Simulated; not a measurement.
A set of 12 reactions (substitution), with CCSD(T)/CBS values in kJ/mol:

| reaction | ΔE |
| --- | --- |
| `OCCCS` + HCl → `OCCCCl` + H₂S | 6.8 |
| `C[CH2][Ga]([F])[SH]` + `C=C(O)[SiH3]` → `C=C([SiH3])OC` + `[CH3][Ga]([F])[SH]` | 21.4 |
| `C/C=C(\C)CC` + `C=N` → `C=NCC` + `C/C=C\C` | 18.3 |
| `N#CCCl` + `CCO` → `CCOC#N` + `CCl` | 36.2 |
| `N=CCCl` + H₂S → `N=CS` + `CCl` | 3.3 |
| `NC[O][InH2]` + `CCS` → `CCSCN` + `[OH][InH2]` | -25.5 |
| `NC(O)O[SiH3]` + `SS` → `NC(O)SS` + `O[SiH3]` | -13.8 |
| `O=C([SiH3])BO` + H₂Se → `O=C([SiH3])[SeH]` + `BO` | -6.1 |
| `FC[C@@H](F)[C@H](F)CF` + HBr → `FCC(F)Br` + `FCCF` | 33.6 |
| `CCSS[SiH3]` + `BNB` → `BN(B)CC` + `[SiH3]SS` | 36.9 |
| `N=[C](O)[GeH2][OH]` + `[OH][InH2]` → `N=C(O)[O][InH2]` + `[OH][GeH3]` | -4.0 |
| `NC(S)O[SiH3]` + H–F → `NC(F)S` + `O[SiH3]` | 7.5 |

Computed with an electronic-structure code on PBE0-D4/def2-TZVP structures; ΔE is electronic, products minus reactants. CBS: MP2 limit from def2 TZ/QZ plus the TZ coupled-cluster correction, frozen cores. This one scheme is used for every species. Double bonds are as drawn, so ΔE can hold a change between cis and trans. Functionals use def2-TZVPP. B3LYP here is the variant with VWN-RPA as its local correlation; programs differ in this. Elements past krypton have def2 core potentials. For Br, Ga, Ge, In, Se outer-core shells are correlated without core-valence functions, which leaves a few kJ/mol of doubt a bond. Scalar relativity is left out up to krypton. Each species was taken in one conformer, which may not be the lowest.

(1) Give the mean, mean absolute and largest difference (level minus CCSD(T)/CBS, kJ/mol) for: PBE-D4, r2SCAN-D4, PBE0-D4, B3LYP-D4, ωB97X-V, PBE, r2SCAN, MP2/def2-TZVPP, SCS-MP2/def2-TZVPP, CCSD/def2-TZVPP, CCSD(T)/def2-TZVPP, SCS-MP2/def2-QZVPP, HF/CBS(def2), MP2/CBS(def2). (Best estimate.)

The largest T1 diagnostic in the set is 0.017, for `[OH][InH2]` (customary mark 0.02).

CCSD(T)/CBS is a level of theory with its own doubt, and the functionals carry their triple-zeta basis error, so these figures describe this set and don't rank the functionals.

## Answers

(1) The program gave:
```csv
level,mean,mean absolute,largest
PBE-D4,-5.3,6.2,-14.1
r2SCAN-D4,-5.3,6.7,-13.9
PBE0-D4,-3.4,4.0,-10.2
B3LYP-D4,-4.3,5.9,-10.2
ωB97X-V,-2.2,5.6,-11.2
PBE,-6.2,7.5,-17.2
r2SCAN,-5.7,7.3,-15.1
MP2/def2-TZVPP,-0.6,2.9,-8.5
SCS-MP2/def2-TZVPP,-1.0,2.2,-4.8
CCSD/def2-TZVPP,0.9,4.2,11.2
CCSD(T)/def2-TZVPP,0.4,2.5,6.0
SCS-MP2/def2-QZVPP,-1.2,1.6,-4.8
HF/CBS(def2),-3.8,13.3,-32.9
MP2/CBS(def2),-1.0,4.8,-9.9
```

Wall times of runs on species here (2 to 18 atoms): PBE-D4/def2-TZVPP single point (44 runs), 0.2 to 16 s each on 2 to 4 threads, plus one NVIDIA H100 GPU for 2 of the runs; r2SCAN-D4/def2-TZVPP single point (44 runs), 0.45 to 18 s each on 2 to 4 threads, plus one NVIDIA H100 GPU for 2 of the runs; MP2/def2-QZVPP single point (32 runs), 2.8 to 70 s each on 2 to 4 threads, plus one NVIDIA H100 GPU for 3 of the runs; PBE0-D4/def2-TZVP vibrational analysis (30 runs), 1.2 s to 9.5 min each on 2 to 4 threads, plus one NVIDIA H100 GPU for one of the runs. They ran on various AMD EPYC, Arm Neoverse and Intel Xeon processors (where recorded). Some hosts and some GPUs were shared with other jobs. The program was a development build.
